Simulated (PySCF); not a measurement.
# The second ionisation energy along group 16

Calculated with PySCF 2.14 from differences of total energies of unrestricted determinants, without spin-orbit coupling. Values in eV. The last column holds reference values (NIST; (s) semi-empirical, (t) theoretical, else measured). Unmarked ones compare directly (S terms, centres of terms, or small fine structure); those marked * lie between the lowest fine-structure levels and include a spin-orbit shift.

```tsv
element	configurations	UHF	LDA	PBE	r2SCAN	SCS-MP2 (valence)	MP2 (valence and next inner shell)	reference
O (aug-cc-pCVTZ-DK with one added diffuse shell each of s, p, d, f type, spin-free X2C)	[He] 2s2 2p3 → [He] 2s2 2p2	34.550	35.562	35.264	35.460	34.927	35.224	35.121 *
S (aug-cc-pCVTZ-DK with one added diffuse shell each of s, p, d, f type, spin-free X2C)	[Ne] 3s2 3p3 → [Ne] 3s2 3p2	22.708	23.388	23.309	23.508	23.144	23.360	23.338 *
Te (aug-cc-pwCVTZ-DK3 with one added diffuse shell each of s, p, d, f type, spin-free X2C)	[Kr] 4d10 5s2 5p3 → [Kr] 4d10 5s2 5p2	18.336	18.932	18.745	18.988	18.647	18.992	18.6 ± 0.4 *
Po (aug-cc-pwCVTZ-DK3 with one added diffuse shell each of s, d, f type, spin-free X2C)	[Xe] 4f14 5d10 6s2 6p3 → [Xe] 4f14 5d10 6s2 6p2	17.476	18.056	17.838	18.073	17.731	18.093	19.3 ± 1.7 (s) *
```

For Po a determinant mixes LS terms or the coupling is close to jj, so these rows are model values.

"Valence" correlates the outer s and p shells and, in groups 3 to 12 and the f block, the outer d or f shell, open or full, or the next shell where the ion has no valence electron left; the wider scheme adds the next inner shell.
